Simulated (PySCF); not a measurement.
How the electrostatic solvation energy scales with the dielectric constant

System: H2Al (SMILES [AlH2+]), charge +1, singlet, geometry from GFN2-xTB (such geometries of metal compounds can be far from the true shape). Level: M062X/6-31+G* run with PySCF. Sums are taken with unrounded values, so a last digit can differ.

IEF-PCM at a fixed geometry gives E(solvent) - E(gas) = -76.70 kcal/mol in water (ε = 78.3553). Other solvents: dichloromethane (ε = 8.93), n-hexane (ε = 1.8819).

Q: Estimate the other solvents by scaling with f(ε) = 1 - 1/ε (Born, for a charge).

A: f = 0.9872 for water; each estimate is -76.70 × f(ε)/0.9872.
| solvent | f(ε) | estimate (kcal/mol) | IEF-PCM run (kcal/mol) |
|---|---|---|---|
| dichloromethane | 0.8880 | -68.99 | -68.83 |
| n-hexane | 0.4686 | -36.41 | -36.04 |
A sphere with this energy has the Born radius q²f/(2|ΔE|) = 2.14 Å. Cavity and dispersion terms are in neither column.
